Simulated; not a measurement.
`CC[O][Al]([F])[F]` at its PBE0-D4/def2-TZVP geometry, where that method's forces vanish. Charge 0, multiplicity 1.

```json
{"atom": "C1", "x (Å)": "1.046", "y (Å)": "0.930", "z (Å)": "0.047"}
{"atom": "C2", "x (Å)": "0.118", "y (Å)": "0.246", "z (Å)": "1.025"}
{"atom": "O3", "x (Å)": "-0.499", "y (Å)": "-0.893", "z (Å)": "0.478"}
{"atom": "Al4", "x (Å)": "-1.253", "y (Å)": "-1.329", "z (Å)": "-0.937"}
{"atom": "F5", "x (Å)": "-1.734", "y (Å)": "-2.878", "z (Å)": "-1.141"}
{"atom": "F6", "x (Å)": "-1.558", "y (Å)": "-0.270", "z (Å)": "-2.151"}
{"atom": "H7", "x (Å)": "1.522", "y (Å)": "1.797", "z (Å)": "0.512"}
{"atom": "H8", "x (Å)": "0.500", "y (Å)": "1.277", "z (Å)": "-0.834"}
{"atom": "H9", "x (Å)": "1.834", "y (Å)": "0.246", "z (Å)": "-0.278"}
{"atom": "H10", "x (Å)": "-0.652", "y (Å)": "0.949", "z (Å)": "1.367"}
{"atom": "H11", "x (Å)": "0.675", "y (Å)": "-0.075", "z (Å)": "1.911"}
```

Problem. For each bond, give half the difference of the two atoms' forces along it (eV/Å; positive pushes the atoms apart) under PBE-D4, r2SCAN-D4, B3LYP-D4, ωB97M-V in def2-TZVPP. (Estimate.)

Solution. The program gave:
```tsv
bond	length (Å)	PBE-D4	r2SCAN-D4	B3LYP-D4	ωB97M-V
C1–C2	1.512	-0.04	0.06	0.16	0.15
C1–H7	1.093	0.09	-0.03	-0.07	-0.08
C1–H8	1.094	0.10	-0.03	-0.07	-0.08
C1–H9	1.093	0.10	-0.03	-0.06	-0.08
C2–O3	1.406	0.21	0.27	0.30	0.23
C2–H10	1.097	0.08	-0.07	-0.13	-0.15
C2–H11	1.095	0.11	-0.07	-0.15	-0.16
O3–Al4	1.662	0.03	-0.07	-0.11	-0.08
Al4–F5	1.635	0.30	0.03	0.07	0.07
Al4–F6	1.640	0.27	0.02	0.09	0.08
```

B3LYP here is the variant with VWN-RPA as its local correlation; programs differ in this.

Wall-clock times of runs on this molecule (11 atoms): PBE-D4/def2-TZVPP single point, 2.2 s; PBE0-D4/def2-TZVPP single point, 2.5 s; r2SCAN-D4/def2-TZVPP single point, 4.2 s; B97M-V/def2-TZVPP single point, 8.5 s; PBE0-D4/def2-TZVP relaxation, 42 s; PBE0-D4/def2-TZVP vibrational analysis, 2.4 min. They ran on 4 threads of Arm Neoverse V2. The hosts were shared, so the times are rough. The program was a development build.
